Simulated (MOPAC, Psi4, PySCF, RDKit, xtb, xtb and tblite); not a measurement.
Two geometries of SMILES CC/C=C\OC (C5H10O), singlet, relaxed at GFN2-xTB with one dihedral held; other torsions can differ between them too.

Structure A

```
16

C      2.5985     0.2581    -0.0782
C      1.3222    -0.3098    -0.6954
C      0.3980    -0.8315     0.3589
C     -0.8729    -0.4857     0.4916
O     -1.5252     0.3935    -0.3499
C     -2.1395    -0.2321    -1.4541
H      3.2627     0.6291    -0.8554
H      2.3586     1.0791     0.5932
H      3.1237    -0.5083     0.4882
H      1.5879    -1.1264    -1.3749
H      0.8138     0.4658    -1.2698
H      0.8288    -1.5107     1.0807
H     -1.4970    -0.9001     1.2802
H     -2.6145     0.5601    -2.0302
H     -1.4061    -0.7529    -2.0796
H     -2.9007    -0.9524    -1.1299
```

Structure B

```
16

C     -2.5489     0.3088    -0.1214
C     -1.3030    -0.3641    -0.6957
C     -0.4036    -0.8629     0.3916
C      0.8595    -0.4924     0.5521
O      1.4860     0.3868    -0.2860
C      2.8250     0.6695     0.0294
H     -3.1984     0.6546    -0.9224
H     -2.2685     1.1634     0.4900
H     -3.1075    -0.3889     0.4993
H     -1.6114    -1.2060    -1.3232
H     -0.7504     0.3412    -1.3161
H     -0.8288    -1.5608     1.0963
H      1.4651    -0.8809     1.3641
H      3.1769     1.3731    -0.7234
H      3.4442    -0.2341    -0.0035
H      2.9157     1.1269     1.0213
```

Which is lower in energy at the level Psi4 with wB97X-D/def2-TZVP // GFN2-xTB, and by how much?

B is lower, by 12.15 kJ/mol (dihedral C3–C4–O5–C6: 90° in A, 180° in B).

E(B) − E(A) in kJ/mol at the other levels, on the same two geometries: GFN2-xTB (xtb and tblite) -17.24; MMFF94 // GFN2-xTB (RDKit) -14.96; PBE0/def2-TZVP // GFN2-xTB (Psi4) -15.19; PBE0-D3(BJ)/def2-TZVP // GFN2-xTB (Psi4) -13.83; PBE/def2-TZVP // GFN2-xTB (Psi4) -17.10; PBE-D3(BJ)/def2-TZVP // GFN2-xTB (Psi4) -15.61; UFF // GFN2-xTB (RDKit) -40.02; PM6, restricted, heats of formation // GFN2-xTB (MOPAC) -9.52; PM7, restricted, heats of formation // GFN2-xTB (MOPAC) -8.49; GFN1-xTB // GFN2-xTB (xtb) -13.94; restricted B3LYP/6-31G*, spherical d, density fitting // GFN2-xTB (PySCF) -13.25; restricted LDA (SVWN5)/6-31G*, spherical d, density fitting // GFN2-xTB (PySCF) -15.33; restricted MP2 (frozen core)/6-31G*, spherical d // GFN2-xTB (PySCF) -9.27; restricted Hartree-Fock/6-31G*, spherical d, density fitting // GFN2-xTB (PySCF) -8.98.
